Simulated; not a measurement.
# Worked example: CF4 + GaH2(SH) → CHF3S + GaH2F

Species: CF4 `FC(F)(F)F`, singlet; GaH2(SH), singlet; CHF3S (trifluoromethanethiol) `FC(F)(F)S`, singlet; GaH2F `[F][GaH2]`, singlet. The partners trade F for SH: C–F and Ga–SH bonds give way to C–SH and Ga–F.

Shapes, held fixed at every level: PBE0-D4/def2-TZVP. Programs: an electronic-structure code. The zero-point and thermal change to 298 K, harmonic and unscaled (PBE0-D4/def2-TZVP), is -2.5 kJ/mol.

At CCSD(T)/def2-TZVPP; 1 Eh = 2625.50 kJ/mol:

```
 species   energy (Eh)
     CF4   -437.019276
GaH2(SH)  -2323.019402
   CHF3S   -735.591771
   GaH2F  -2024.431262
```

Task: Work out ΔH(298 K) of the reaction at this level.

Result: 
1. Products less reactants: (-735.591771) + (-2024.431262) − [(-437.019276) + (-2323.019402)] = 0.015645 Eh = +41.1 kJ/mol.
2. With the thermal change: +41.1 + (-2.5) = +38.6 kJ/mol.

Other levels give +28.7 (B3LYP-D4/def2-TZVPP) to +53.2 kJ/mol (HF/def2-TZVPP). No measured value is set beside it here. Relativity is left out for Ga. Outer-core shells of Ga are correlated in most correlated rows, in sets that cover them unevenly.

Run times: 28 timed runs behind this (inputs of 4 to 6 atoms) needed 1.4 to 49 s of wall time each (median 4.5 s), on 2 threads (processor not recorded). For example: PBE0-D4/def2-TZVPP single point (4 runs), 1.4 to 2.5 s each; PBE0-D4/def2-TZVP vibrational analysis (4 runs), 22 to 49 s each. This isn't a like-for-like benchmark. The program was a development build.
